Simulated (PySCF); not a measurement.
C5H7NO2Si.
Numbering: `[N:1]#[C:2][C@@H:3]1[CH2:4][O:5][SiH2:6][C:7](=[O:8])[CH2:9]1`

Structure used (GFN2-xTB), in Å, numbered top down from 1:
```xyz
16
C5H7NO2Si angstrom
N      3.540    0.258    0.053
C      2.420    0.122    0.232
C      0.997   -0.036    0.431
C      0.522   -1.314   -0.278
O     -0.823   -1.583   -0.018
Si    -2.049   -0.511   -0.036
C     -1.212    1.197    0.267
O     -1.765    2.189    0.676
C      0.271    1.218   -0.082
H      0.809   -0.150    1.507
H      0.682   -1.218   -1.360
H      1.097   -2.175    0.082
H     -2.687   -0.446   -1.351
H     -2.887   -0.927    1.072
H      0.732    2.123    0.326
H      0.346    1.260   -1.173
```

NICS is the negative of the GIAO shielding at a point without a nucleus: at the ring centre (0) and 1 Å above and below it (1); zz is the component along the ring normal. Level: GIAO PBE0/pcSseg-1 (PySCF, non-relativistic, gas phase) on the GFN2-xTB geometry, one conformer.

Ring bond lengths (Å), with Mayer bond orders in brackets: C3–C4 1.537 (0.98), C4–O5 1.397 (0.88), O5–Si6 1.628 (0.97), Si6–C7 1.926 (0.80), C7–C9 1.524 (0.95), C9–C3 1.537 (0.96).

Q: Give the NICS values of each ring in ppm.

A: 
```
              ring                                                    type  NICS(0)  NICS(1), two faces  NICS(1)zz, two faces  rms pucker (Å)  centre to ring atoms, mean (Å)
C3–C4–O5–Si6–C7–C9  6-membered ring with O and Si; formal bonds all single      1.5          0.7 / -1.6             3.9 / 0.9            0.21                            1.55
```

Q: What can be read from them?

A: 
- C3–C4–O5–Si6–C7–C9: mean NICS(1)zz 2.4 ppm, near zero. C3, C4, Si6, C9 have four or more neighbours, and the NICS criterion for π rings isn't applied.

Q: What is the mean of the two in-plane components of NICS at the second NICS(1) probe listed for ring C3–C4–O5–Si6–C7–C9, 1 Å off the ring?

A: The isotropic value is a third of the trace: (3 × -1.6 − (0.9))/2 = -2.9 ppm.

Q: Give the inner angles of the rings and the Hirshfeld charges of the ring atoms.

A: 
- C3–C4–O5–Si6–C7–C9: C3 112.2° (-0.006 e), C4 111.8° (+0.019 e), O5 126.6° (-0.225 e), Si6 104.8° (+0.407 e), C7 113.5° (+0.079 e), C9 111.9° (-0.075 e); sum 680.8° against 720° for a flat convex ring.

On Arm Neoverse V1, one thread, shared host, this took 38 s wall (with the writing of density and orbital grids) and 0.85 GiB of memory at its peak. This is the whole shielding run at PBE0/pcSseg-1, SCF included.
